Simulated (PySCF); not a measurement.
Geometry (Å), X unknown:
```tsv
atom	x	y	z
X1	-0.03	-0.06	0.00
P2	2.25	0.20	-0.10
H3	2.89	1.11	-0.99
H4	3.10	-0.90	-0.38
H5	2.95	0.63	1.07
P6	-0.87	2.07	-0.20
H7	-0.15	3.17	-0.77
H8	-1.27	2.76	0.98
H9	-2.07	2.29	-0.92
C10	-1.67	-1.38	0.18
C11	-0.44	-2.11	0.23
H12	-2.24	-1.23	1.10
H13	-2.28	-1.42	-0.72
H14	-0.13	-2.71	-0.63
H15	-0.08	-2.51	1.19
```

Total charge 0, multiplicity 1, PBE0-D3(BJ)/def2-SVP geometry.

GIAO shieldings of the other atoms, PBE0, x2c-TZVPall-2c with free s on X and pcSseg-1 elsewhere, two-component X2C with screened spin–orbit coupling, gas phase (PySCF).

| atoms | spin-free (ppm) | with spin–orbit (ppm) |
| --- | --- | --- |
| P2/P6 | 507.0 | 529.5 |
| C10/C11 | 143.2 | 146.6 |
| H3/H4/H5/H7/H8/H9 | 27.16 | 27.17 |
| H12/H13/H14/H15 | 28.87 | 28.86 |

The difference holds spin–orbit coupling and the nuclei's own spin-dependent field terms, which count from fluorine on.

Q: What is X, and roughly what is its own shielding with spin–orbit coupling?

A: X is platinum (Pt); σ = 8218 ppm at X1. The compound is Pt(PH3)2(C2H4) (SMILES [PH3]->[Pt]1(<-[PH3])<-[CH2]=[CH2]->1).

Of two timed runs behind this (inputs of 15 atoms), the shorter took 2.4 min of wall time and the longer 9.5 min, on one thread of Arm Neoverse V2. The hosts were shared, so the times are rough.
